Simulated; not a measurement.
All-electron atom: U in [Rn] 5f3 7s2 7p1 (not the ground configuration).

All-electron calculation, Dirac Kohn-Sham, PBE, spin-unpolarised, spherical densities, point nucleus; open shells fill j = l - 1/2 first. Program: a radial shooting solver on a logarithmic mesh with Libxc functionals.

Energy parts (hartree):
total: -28082.8868
kinetic: 34467.9532
electron-nucleus: -72539.9780
Hartree: 10467.7441
exchange-correlation: -478.6061

Orbitals (lengths in bohr, moments of r in powers of bohr; <r^-3> diverges for s and p1/2):
orbital  occ.  eigenvalue (hartree)       <r^4>      <r>  <r^-3>
1s1/2       2             -4256.925   1.953e-07  0.01364       -
2s1/2       2             -795.0227  0.00002653  0.05649       -
2p1/2       2             -766.3892  0.00001520  0.04576       -
2p3/2       4             -625.6449  0.00002872  0.05599   35330
3s1/2       2             -200.7122   0.0009441   0.1471       -
3p1/2       2             -187.7480   0.0008018   0.1382       -
3p3/2       4             -155.3174    0.001275   0.1566    8762
3d3/2       4             -134.8843   0.0008072   0.1351    1559
3d5/2       6             -128.3092   0.0009218   0.1405    1200
4s1/2       2             -51.18071     0.01918   0.3199       -
4p1/2       2             -45.34899     0.01957   0.3183       -
4p3/2       4             -36.89486     0.02984   0.3548    2310
4d3/2       4             -27.63575     0.03137   0.3517   385.4
4d5/2       6             -26.08203     0.03525   0.3626   288.7
4f5/2       6             -13.91707     0.03778   0.3521   71.14
4f7/2       8             -13.51239     0.03999   0.3575   66.58
5s1/2       2             -11.40810      0.3487   0.6677       -
5p1/2       2              -9.14974      0.4206   0.6951       -
5p3/2       4              -7.15326      0.6477   0.7743   543.3
5d3/2       4              -3.85829       1.112   0.8687   74.65
5d5/2       6              -3.56274       1.267   0.8969   55.12
6s1/2       2              -1.81974       8.415    1.473       -
6p1/2       2              -1.16811       13.76    1.647       -
6p3/2       4              -0.83970       23.85    1.881   85.77
5f5/2       3              -0.20176       16.94    1.458   5.748
7s1/2       2              -0.19136       454.5    3.920       -
5f7/2       0              -0.17103       20.32    1.507   5.202
7p1/2       1              -0.08436        1337    5.032       -
7p3/2       0              -0.05845        2457    5.843   6.701

The highest occupied level is 7p1/2 at -2.296 eV. The configuration is held as typed, so some empty levels lie below it. Summed over all electrons, <r^2> = 117.0 bohr^2, which gives a Langevin (diamagnetic) susceptibility term of -92.7 x 10^-6 cm^3/mol. The density falls to 0.001 e/bohr^3 at r = 5.62 bohr.

Run time: the run behind this took 0.21 s (wall time) on one thread (processor not recorded).
